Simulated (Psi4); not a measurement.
H4F2Ga2, singlet, at a GFN2-xTB geometry (such geometries of metal compounds can be far from the true shape).

Psi4 was given this input:
```
memory 2 GB

molecule {
0 1
Ga    1.56446201    0.01320108    0.00068489
Ga   -1.56446201   -0.01320108   -0.00068489
F    -0.01047728    1.24119614    0.00902794
H     2.15845771    0.00795785    1.41089961
H     2.15951905    0.02847765   -1.40900930
F     0.01047728   -1.24119614   -0.00902794
H    -2.15951905   -0.02847765    1.40900930
H    -2.15845771   -0.00795785   -1.41089961
}

set {
  basis sto-3g
}

energy('scf')
print_variables()
```

Task: What is the computed total energy (HF/STO-3G run with Psi4 1.11)?

Result: -4000.2629 Eh

Task: Give the number of basis functions at the level HF/STO-3G.

Result: 50

Task: What is the computed dipole moment (HF/STO-3G)?

Result: 0.00 D

Task: Estimate the nuclear repulsion energy that HF/STO-3G returns for this input.

Result: 548.9963 Eh
